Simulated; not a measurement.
Computed order of ionisation of moscovium. At each step one electron was removed from each of the four highest sub-shells of the ion before, moves of one valence electron (up to charge 6) and the configuration listed by NIST were tried, and the lowest configuration was kept. Method: Dirac Kohn-Sham, relativistic LDA (MacDonald-Vosko exchange, VWN5 correlation), spin-unpolarised, spherical densities, finite nucleus; Fermi nuclear charge, rms radius of each element as measured or else 0.836 A^(1/3) + 0.57 fm; computed with a radial shooting solver on a logarithmic mesh with Libxc functionals. Sub-shells are occupied by j as written (lower j first in brackets).

Mc28+: lowest configuration found [Hg] 5f(5/2: 6, 7/2: 1); margin to the next tried (eV) 10.417; IE (eV) 785.79
Mc29+: lowest configuration found [Hg] 5f(5/2: 6, 7/2: 0); margin to the next tried (eV) 10.657; IE (eV) 834.97
Mc30+: lowest configuration found [Hg] 5f(5/2: 5, 7/2: 0); margin to the next tried (eV) 0.182; IE (eV) 868.73
Mc31+: lowest configuration found [Xe] 4f14 5d10 5f(5/2: 5, 7/2: 0) 6s1; margin to the next tried (eV) 5.543; IE (eV) 899.03
Mc32+: lowest configuration found [Xe] 4f14 5d10 5f(5/2: 5, 7/2: 0); margin to the next tried (eV) 9.212; IE (eV) 942.45
Mc33+: lowest configuration found [Xe] 4f14 5d10 5f(5/2: 4, 7/2: 0); margin to the next tried (eV) 211.16; IE (eV) 983.02
Mc34+: lowest configuration found [Xe] 4f14 5d10 5f(5/2: 3, 7/2: 0); margin to the next tried (eV) 211.82; IE (eV) 1024.1
Mc35+: lowest configuration found [Xe] 4f14 5d10 5f(5/2: 2, 7/2: 0); margin to the next tried (eV) 212.44; IE (eV) 1065.7
Mc36+: lowest configuration found [Xe] 4f14 5d10 5f(5/2: 1, 7/2: 0); margin to the next tried (eV) 213.02; IE (eV) 1107.8
Mc37+: lowest configuration found [Xe] 4f14 5d10; margin to the next tried (eV) 213.56; IE (eV) 1364.4
Mc38+: lowest configuration found [Xe] 4f14 5d(3/2: 4, 5/2: 5); margin to the next tried (eV) 45.429; IE (eV) 1408.5
Mc39+: lowest configuration found [Xe] 4f14 5d(3/2: 4, 5/2: 4); margin to the next tried (eV) 46.090; IE (eV) 1452.9

Spin polarisation and multiplet splitting are left out, so open shells lie too high by an amount that depends on their filling.

Timing: 13 timed runs behind this took 0.13 to 0.16 s of wall time each (median 0.15 s), on one thread (processor not recorded).
